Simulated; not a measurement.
`[CH3][GeH]([NH2])[SiH3]` + CH₃OH → `C[O][GeH]([CH3])[SiH3]` + NH₃  (ligand exchange at a Ge–N bond)

Gas-phase electronic energies from the program, PBE0-D4/def2-TZVP geometries. CBS: MP2 limit from def2 TZ/QZ plus the TZ coupled-cluster correction, frozen cores. This one scheme is used for every species. DFT in def2-TZVPP. For Ge outer-core shells are correlated without core-valence functions, which leaves a few kJ/mol of doubt a bond. Scalar relativity is left out up to krypton. One conformer a species, not always the lowest.

Is it downhill or uphill in electronic energy at CCSD(T)/CBS, and by how much? (Best estimate.)

The program gave: Downhill: ΔE = -30.4 kJ/mol.

What do these levels give: r2SCAN-D4, B97M-V, ωB97X-V, B2PLYP, PBE-QIDH, PBE, BLYP, r2SCANh, BHLYP, HF/def2-TZVPP, SCS-MP2/def2-QZVPP, MP2/CBS(def2)? (Estimate.)

The program gave: r2SCAN-D4 -31.6, B97M-V -35.4, ωB97X-V -31.2, B2PLYP -30.4, PBE-QIDH -27.3, PBE -26.2, BLYP -29.5, r2SCANh -29.7, BHLYP -29.2, HF/def2-TZVPP -29.5, SCS-MP2/def2-QZVPP -30.9, MP2/CBS(def2) -30.6 kJ/mol.

What do rigid-rotor, harmonic-oscillator terms from PBE0-D4/def2-TZVP frequencies (298.15 K, 1 bar) make of the CCSD(T)/CBS value? (An estimate is asked.)

The calculation gave: ΔZPE = -2.5 kJ/mol, ΔH = -30.6 kJ/mol, ΔS = -9 J/(mol·K), ΔG = -27.8 kJ/mol.

Largest T1 diagnostic among the species: 0.012.

Leaving LDA and LC-ωPBE aside and taking each functional with its dispersion term where it has one, the values, not all of them listed here, spread over 8.4 kJ/mol, from B97M-V to HSE06-D4. The D4 term adds −3.7 kJ/mol with B3LYP and −2.3 kJ/mol with PBE0; it sums over pairs of atoms, weighted by their polarisabilities, and B3LYP, whose exchange is more repulsive, gets the larger term. At CCSD(T), def2-SVP lies −3.5 kJ/mol from the extrapolated value and def2-TZVPP +0.2 kJ/mol.

B3LYP here is the variant with VWN-RPA as its local correlation; programs differ in this.

Wall times of runs on species here (4 to 15 atoms): CCSD(T)/def2-SVP single point (4 runs), 0.51 to 12 s each on 2 to 4 threads, plus one NVIDIA H100 GPU for one of the runs; PBE0-D4/def2-TZVP vibrational analysis (4 runs), 7.5 s to 4.6 min each on 2 to 4 threads, plus one NVIDIA H100 GPU for one of the runs. They ran on AMD EPYC 7R13 or Arm Neoverse V1 (where recorded). Some hosts and some GPUs were shared with other jobs. The program was a development build.
